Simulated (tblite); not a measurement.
C5H10ClOSi (doublet state).
Atom-mapped SMILES: `[CH2:1][C@@H:2]1[C@@H:3]([OH:4])[C@@:5]1([Cl:6])[CH2:7][SiH3:8]` (hydrogens: H9, H10 on C1; H11 on C2; H12 on C3; H13 on O4; H14, H15 on C7; H16, H17, H18 on Si8)

Computed with GFN2-xTB (tblite), gas phase: L-BFGS steps from a force-field or distance-geometry start until the largest atomic force falls under 0.01 eV/Å.

Step 18: E = -708.5511 eV
```
atom  x, y, z in Å  |  force x, y, z in eV/Å
C1      2.2895    1.4017    0.9133   -0.052  -0.017  -0.031
C2      1.4257    0.2926    0.5427    0.000  -0.023  -0.036
C3      0.9064    0.1325   -0.8754    0.043  -0.001   0.040
O4      0.8123   -1.1169   -1.4728    0.001  -0.004   0.019
C5     -0.0541    0.4509    0.2333   -0.014   0.010   0.043
Cl6    -0.6983    2.0877    0.2042    0.007   0.025   0.040
C7     -1.0539   -0.5521    0.7229   -0.036  -0.028  -0.036
Si8    -2.5422   -0.8224   -0.4459   -0.013  -0.007   0.007
H9      3.1514    1.6467    0.3205   -0.062   0.035   0.011
H10     2.0339    2.0245    1.7494    0.043  -0.003  -0.015
H11     1.6259   -0.6522    1.0547    0.002   0.024  -0.029
H12     1.1397    0.9525   -1.5551   -0.003  -0.067  -0.013
H13     1.6621   -1.3530   -1.8627    0.003   0.012   0.025
H14    -1.4105   -0.2429    1.7084    0.034   0.001  -0.017
H15    -0.5449   -1.5083    0.8491    0.028   0.008   0.001
H16    -2.0804   -1.2338   -1.7687    0.000   0.023   0.039
H17    -3.3158   -1.8929    0.1961   -0.016   0.024  -0.051
H18    -3.3555    0.3916   -0.5256    0.037  -0.009   0.002
```

Step 19: E = -708.5524 eV
```
atom  x, y, z in Å  |  force x, y, z in eV/Å
C1      2.2852    1.4044    0.9106   -0.040  -0.036  -0.024
C2      1.4267    0.2909    0.5417   -0.023  -0.018  -0.038
C3      0.9049    0.1311   -0.8760    0.059  -0.006   0.056
O4      0.8101   -1.1197   -1.4708    0.003   0.008   0.012
C5     -0.0538    0.4500    0.2340   -0.034  -0.010   0.056
Cl6    -0.7002    2.0864    0.2081    0.018   0.014   0.037
C7     -1.0520   -0.5544    0.7255   -0.058  -0.031  -0.054
Si8    -2.5419   -0.8207   -0.4469    0.037   0.005   0.034
H9      3.1433    1.6539    0.3146   -0.054   0.044   0.008
H10     2.0312    2.0230    1.7505    0.044  -0.007  -0.018
H11     1.6269   -0.6547    1.0536    0.004   0.054  -0.034
H12     1.1395    0.9508   -1.5558   -0.011  -0.076  -0.015
H13     1.6606   -1.3587   -1.8577   -0.001   0.016   0.028
H14    -1.4089   -0.2448    1.7121    0.054  -0.023  -0.052
H15    -0.5402   -1.5109    0.8477   -0.004   0.039   0.010
H16    -2.0743   -1.2278   -1.7693   -0.009   0.019   0.044
H17    -3.3175   -1.8907    0.1931   -0.019   0.026  -0.055
H18    -3.3482    0.3983   -0.5267    0.032  -0.019   0.004
```

Step 20: E = -708.5542 eV
```
atom  x, y, z in Å  |  force x, y, z in eV/Å
C1      2.2782    1.4078    0.9063   -0.010  -0.045  -0.009
C2      1.4277    0.2882    0.5397   -0.048   0.000  -0.017
C3      0.9034    0.1287   -0.8759    0.048  -0.013   0.056
O4      0.8066   -1.1235   -1.4680    0.004   0.014   0.005
C5     -0.0539    0.4483    0.2361   -0.049  -0.032   0.045
Cl6    -0.7031    2.0842    0.2144    0.036  -0.005   0.032
C7     -1.0499   -0.5586    0.7286   -0.059  -0.023  -0.062
Si8    -2.5406   -0.8177   -0.4479    0.090   0.021   0.059
H9      3.1298    1.6659    0.3057   -0.038   0.054  -0.006
H10     2.0276    2.0203    1.7515    0.039  -0.013  -0.014
H11     1.6285   -0.6576    1.0516    0.010   0.071  -0.027
H12     1.1387    0.9471   -1.5569   -0.017  -0.073  -0.019
H13     1.6581   -1.3677   -1.8495   -0.004   0.021   0.029
H14    -1.4054   -0.2486    1.7168    0.066  -0.050  -0.083
H15    -0.5335   -1.5143    0.8460   -0.043   0.066   0.018
H16    -2.0649   -1.2180   -1.7693   -0.017   0.009   0.040
H17    -3.3200   -1.8866    0.1874   -0.028   0.022  -0.056
H18    -3.3361    0.4084   -0.5282    0.021  -0.026   0.009
```

Problem. Estimate the geometry and energy of step 21. (The exact step hangs on the optimiser's Hessian estimate; all steps are aligned on step 20, rigid shifts and turns removed.)

Solution. E = -708.5564 eV, largest force 0.135 eV/Å
```
atom  x, y, z in Å  |  force x, y, z in eV/Å
C1      2.2691    1.4113    0.9007    0.034  -0.036   0.014
C2      1.4283    0.2848    0.5371   -0.062   0.026   0.022
C3      0.9020    0.1253   -0.8749    0.008  -0.019   0.033
O4      0.8018   -1.1279   -1.4643    0.004   0.009   0.001
C5     -0.0546    0.4454    0.2394   -0.046  -0.041   0.005
Cl6    -0.7064    2.0810    0.2228    0.053  -0.025   0.027
C7     -1.0479   -0.5642    0.7316   -0.032  -0.002  -0.055
Si8    -2.5373   -0.8132   -0.4485    0.114   0.032   0.064
H9      3.1112    1.6830    0.2939   -0.022   0.060  -0.028
H10     2.0233    2.0164    1.7523    0.030  -0.018  -0.002
H11     1.6309   -0.6600    1.0487    0.018   0.067  -0.004
H12     1.1372    0.9409   -1.5585   -0.022  -0.057  -0.024
H13     1.6547   -1.3795   -1.8382   -0.003   0.024   0.029
H14    -1.3996   -0.2548    1.7216    0.059  -0.070  -0.092
H15    -0.5258   -1.5179    0.8442   -0.078   0.069   0.022
H16    -2.0527   -1.2048   -1.7686   -0.022  -0.006   0.027
H17    -3.3235   -1.8803    0.1791   -0.038   0.015  -0.054
H18    -3.3195    0.4210   -0.5300    0.006  -0.029   0.015
```

The energy changes by -0.0022 eV. The first-order estimate −F·Δx gives -0.0030 eV and the mean of the old and new forces, exact on a quadratic surface, -0.0023 eV. The step makes an angle of 78° with the force vector and moves no atom by more than 0.028 Å.

What follows is the cost of the whole relaxation. The run took 0.61 s of wall time on an Arm Neoverse V2 with one thread, no GPU (shared host).
